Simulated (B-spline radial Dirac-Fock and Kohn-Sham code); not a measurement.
**Form factor and incoherent scattering function of Fm⁸⁺**

System: the Fm⁸⁺ ion in the configuration [Rn] 5f6.

Method: relativistic Hartree-Fock (Dirac-Fock) wave functions, averaged over the configuration. Computed with a radial B-spline solver. f₀ is the Fourier transform of the spherical electron density, S the Waller-Hartree incoherent function, and s = sin θ/λ. The electron scattering factor follows from the Mott-Bethe formula f_e = 0.023934 Å⁻¹·(Z − f₀)/s².

```tsv
s (Å⁻¹)	f₀	S	f_e (Å)
0	92.000	0.000	–
0.05	91.372	0.604	82.604
0.1	89.556	2.259	24.997
0.15	86.744	4.588	14.101
0.2	83.208	7.200	10.047
0.25	79.246	9.840	7.948
0.3	75.132	12.410	6.613
0.35	71.081	14.894	5.650
0.4	67.239	17.283	4.901
0.45	63.680	19.553	4.293
0.5	60.429	21.684	3.788
0.6	54.781	25.549	3.006
0.7	50.051	29.054	2.440
0.8	45.995	32.352	2.020
0.9	42.456	35.463	1.700
1	39.338	38.376	1.452
1.1	36.572	41.092	1.255
1.2	34.095	43.607	1.095
1.4	29.803	47.993	0.857
1.6	26.152	51.567	0.690
1.8	23.019	54.565	0.569
2	20.389	57.222	0.476
2.5	15.896	63.046	0.322
3	13.457	67.958	0.230
3.5	11.784	71.883	0.172
4	10.258	74.878	0.134
5	7.581	79.036	0.088
6	5.885	81.883	0.063
```

f₀ starts at the number of electrons, 92, and has fallen to half at s ≈ 0.80 Å⁻¹. The sum of ⟨r²⟩ over the electrons is 34.42 bohr². For an ion f_e diverges as s goes to zero, because of the net charge.
